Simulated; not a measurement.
Ionisation ladder of ruthenium, from Ru22+ to Ru43+. Each ion is in the ground configuration listed by NIST, and IE = E(next ion) - E(this ion), with E = 0 for the bare nucleus. Method: Dirac Kohn-Sham, relativistic LDA (MacDonald-Vosko exchange, VWN5 correlation), spin-unpolarised, spherical densities, finite nucleus; open shells fill j = l - 1/2 first; Fermi nuclear charge, rms radius 4.4809 fm; computed with a radial shooting solver on a logarithmic mesh with Libxc functionals.

species  configuration  E (hartree)  IE, Delta-SCF (eV)  -e(HOMO) (eV)   HOMO  <r> HOMO (bohr)  IE, NIST (eV)       kind  error (eV)
Ru22+         [Ar] 3d4  -4245.45278              1047.2         1013.8  3d3/2            0.336           1048     theory        -0.8
Ru23+         [Ar] 3d3  -4206.97029              1114.8         1080.7  3d3/2            0.331           1115     theory        -0.2
Ru24+         [Ar] 3d2  -4166.00117              1184.0         1149.2  3d3/2            0.326           1187     theory        -3.0
Ru25+         [Ar] 3d1  -4122.49048              1254.6         1219.1  3d3/2            0.321           1253     theory        +1.6
Ru26+             [Ar]  -4076.38454              1448.9         1416.9  3p3/2            0.357           1447  semi-emp.        +1.9
Ru27+     [Ne] 3s2 3p5  -4023.13826              1513.3         1481.0  3p3/2            0.354           1507  semi-emp.        +6.6
Ru28+     [Ne] 3s2 3p4  -3967.52509              1578.4         1545.7  3p3/2            0.351           1577  semi-emp.        +1.4
Ru29+     [Ne] 3s2 3p3  -3909.52024              1644.1         1611.1  3p3/2            0.348           1659  semi-emp.       -14.9
Ru30+     [Ne] 3s2 3p2  -3849.10171              1743.1         1709.3  3p1/2            0.338           1743  semi-emp.        +0.1
Ru31+     [Ne] 3s2 3p1  -3785.04238              1811.0         1777.0  3p1/2            0.335           1794  semi-emp.       +17.0
Ru32+         [Ne] 3s2  -3718.48967              1949.0         1917.1  3s1/2            0.348           1949  semi-emp.        0.0
Ru33+         [Ne] 3s1  -3646.86651              2010.6         1980.6  3s1/2            0.346         2013.0  semi-emp.        -2.5
Ru34+             [Ne]  -3572.97895              4751.5         4659.2  2p3/2            0.125           4758  semi-emp.        -6.5
Ru35+     [He] 2s2 2p5  -3398.36571              4937.5         4844.1  2p3/2            0.124           4939  semi-emp.        -1.5
Ru36+     [He] 2s2 2p4  -3216.91563              5125.7         5031.3  2p3/2            0.123           5136  semi-emp.       -10.3
Ru37+     [He] 2s2 2p3  -3028.54963              5315.8         5220.4  2p3/2            0.122           5330  semi-emp.       -14.2
Ru38+     [He] 2s2 2p2  -2833.19923              5659.6         5560.2  2p1/2            0.116           5647  semi-emp.       +12.6
Ru39+     [He] 2s2 2p1  -2625.21158              5858.8         5759.2  2p1/2            0.115           5861  semi-emp.        -2.2
Ru40+         [He] 2s2  -2409.90533              6136.7         6055.2  2s1/2            0.136           6137  semi-emp.        -0.3
Ru41+         [He] 2s1  -2184.38405              6291.5         6217.2  2s1/2            0.135         6311.7     theory       -20.2
Ru42+             [He]  -1953.17539               26236          25876  1s1/2           0.0333        26229.9     theory        +6.2
Ru43+              1s1   -989.01634               26913          26591  1s1/2           0.0330        27033.6     theory      -121.1

Reference values: NIST Atomic Spectra Database (exp. = measured, semi-emp. = semi-empirical, theory = theoretical value adopted there). Errors are taken from the NIST values before rounding. The ionisation energy per charge of the ion left behind rises most, in proportion, at Ru42+ ([He]), from 149.80 to 610.14 eV. Against the entries that are not theoretical the mean signed error is 0.0 % and the largest +0.9 %. Spin polarisation and multiplet splitting are left out, so open shells lie too high by an amount that depends on their filling.

Beside tabulated values, note that spin-unpolarised runs miss the spin-polarisation part of the exchange energy of open shells.

Run times: 22 timed runs behind this needed 0.01 to 0.09 s of wall time each (median 0.05 s), on one thread (processor not recorded).
